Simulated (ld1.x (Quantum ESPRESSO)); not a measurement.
Cu (Z = 29): PAW pseudisation with PBEsol, scalar-relativistic reference atom.

| Quantity | Value |
| --- | --- |
| Element | copper |
| Generator | ld1.x (Quantum ESPRESSO) 7.5 |
| Type | PAW |
| Functional | PBEsol |
| Relativity | scalar-relativistic |
| Frozen core | [Ne] |
| Valence charge | 19 |
| Reference configuration | 3s2 3p6 3d10 4s1 4p0 |
| Partial waves | 3s (bound): rcut 0.95, rcutus 1.15 bohr; 4s (bound): rcut 0.95, rcutus 1.15 bohr; 3p (bound): rcut 0.30, rcutus 0.35 bohr; 4p (bound, empty): rcut 0.30, rcutus 0.35 bohr; 3d (bound): rcut 0.90, rcutus 1.10 bohr; 3d channel at 1.15 Ry: rcut 0.90, rcutus 1.10 bohr; 4f channel at 0.25 Ry: rcut 1.05, rcutus 1.10 bohr; 4f channel at 2.1 Ry: rcut 1.05, rcutus 1.10 bohr |
| Local potential | all-electron potential smoothed inside 0.90 bohr (lloc = -1) |
| Core correction | a·sin(br)/r model core, default radius (ld1.x builds one for every PAW set, though the input has nlcc=.false.) |
| Augmentation charge | BESSEL, radius 0.30 bohr |

**Question.** Does the generator finish with these settings?

**Answer.** No. ld1.x (Quantum ESPRESSO) 7.5 stopped with "new_paw_hamiltonian: negative rho": the pseudo-density turned negative during the self-consistent test, most likely because a state had been found with a wrong node count and its wave set to zero before. Before that it printed "Warning: n=2, l=1 expected 0 nodes, found 1".

Cost: the calculation behind this lasted 1 s of wall time on one thread (processor not recorded).
